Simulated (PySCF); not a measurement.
# Core-level binding energies of `[SiH3]N([SiH3])[C@@H]1C[CH2][AlH][CH2]1`

Compound: C4H14AlNSi2.
Atom-mapped SMILES: `[SiH3:1][N:2]([SiH3:3])[C@@H:4]1[CH2:5][CH2:6][AlH:7][CH2:8]1`

Geometry (PBE0-D3(BJ)/def2-SVP, Å), atoms numbered from 1 in this order:
```
atom  x, y, z in Å
Si1   -1.981   -0.709    1.173
N2    -1.254   -0.055   -0.274
Si3   -2.174    0.612   -1.599
C4     0.205    0.121   -0.370
C5     0.971   -1.112    0.147
C6     2.492   -0.915    0.038
Al7    2.653    1.007    0.435
C8     0.732    1.402    0.303
H9    -3.448   -0.453    1.089
H10   -1.443   -0.051    2.409
H11   -1.764   -2.181    1.336
H12   -2.058    2.105   -1.691
H13   -1.664    0.061   -2.895
H14   -3.610    0.251   -1.427
H15    0.448    0.193   -1.451
H16    0.612   -2.008   -0.387
H17    0.703   -1.262    1.211
H18    2.827   -1.102   -1.001
H19    3.054   -1.626    0.664
H20    3.912    1.927    0.754
H21    0.320    1.462    1.331
H22    0.396    2.315   -0.213
```

The calculation used delta-SCF UKS SCAN, pcX-2 on the ionised atom, pcseg-1 elsewhere, spin-free X2C (PySCF 2.14.0). Vertical ΔSCF values, vacuum level as zero.

Problem. List the computed XPS lines with their assignment.

Solution. 
```tsv
atom(s)	bonded to	level	binding energy (eV)	2p1/2 (eV)	above the level's lowest (eV)	count
Si1/Si3	N and 3 H	Si 1s	1846.53	–	0.00	2
Al7	2 C and H	Al 1s	1566.44	–	0.00	1
N2	C and 2 Si	N 1s	403.59	–	0.00	1
C4	N, 2 C and H	C 1s	291.30	–	+1.96	1
C5	2 C and 2 H	C 1s	290.35	–	+1.01	1
C6	C, 2 H and Al	C 1s	289.54	–	+0.20	1
C8	C, 2 H and Al	C 1s	289.34	–	0.00	1
Si1/Si3	N and 3 H	Si 2p3/2	106.66	107.28	0.00	2
```

The listed C 1s values span 1.96 eV, from C8 (bonded to C, 2 H and Al) to C4 (bonded to N, 2 C and H). The widest gap between neighbouring values is 0.95 eV, between 290.35 and 291.30 eV. Summing the Pauling electronegativity differences to the bonded atoms, each weighted by its formal bond order, gives -1.64 for the lowest site and +0.14 for the highest; no listed site has a larger sum than the highest.

Problem. Which effective nuclear charge Zeff reproduces each element's mean 1s value in the hydrogen-like formula E = 13.606 eV × Zeff²?

Solution. C (Z = 6): mean 290.1 eV, Zeff = 4.62, Z − Zeff = 1.38; N (Z = 7): mean 403.6 eV, Zeff = 5.45, Z − Zeff = 1.55; Al (Z = 13): mean 1566.4 eV, Zeff = 10.73, Z − Zeff = 2.27; Si (Z = 14): mean 1846.5 eV, Zeff = 11.65, Z − Zeff = 2.35. Means run over the listed sites, weighted by atom count.

Problem. Which photon energy gives electrons from C 1s of C8 a kinetic energy of 150 eV, and what is their de Broglie wavelength?

Solution. hν = 289.34 + 150 = 439.34 eV, recoil neglected; λ = 12.264 Å/√(E/eV) = 1.00 Å.

One atom of each set of topologically equivalent atoms was ionised and stands for the set; in this conformer not all members are related by symmetry, and their own values weren't computed. The 2p values add to the ΔSCF energy of one spin-free hole a correction within the shell (spin–orbit coupling, ligand field). 2p1/2 minus 2p3/2 (ligand field included): Si 0.62 eV. Isolated species at its PBE0-D3(BJ)/def2-SVP geometry (one conformer only).

The run took 8.1 min wall on an Arm Neoverse N1 with one thread, shared host with 64 logical CPUs at a one-minute load of 62, and the process peaked at 0.84 GiB of memory.
